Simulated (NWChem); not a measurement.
```tsv
	SMILES	formula	geometry optimised at
A	N1=CC=N[SiH2]1	C2H4N2Si	PBE-D3(BJ)/def2-SVP
B	I[Si]I	SiI2, singlet	PBE0/def2-SVP
C	c1(cn(cc1)C)OC	C6H9NO	B3LYP/6-31G* (spherical d)
D	[SiH3][GeH2][SiH3]	GeSi2H8	PBE0/def2-SVP
```

Q: Rank by vertical ionisation energy (ΔSCF), lowest first, as NWChem gives it at M06-2X/def2-SVP; def2 core potentials past Kr. Flexible species stand in one conformer each, which need not be the lowest.

A: C (7.72 eV), B (9.28 eV), D (9.86 eV), A (10.29 eV)
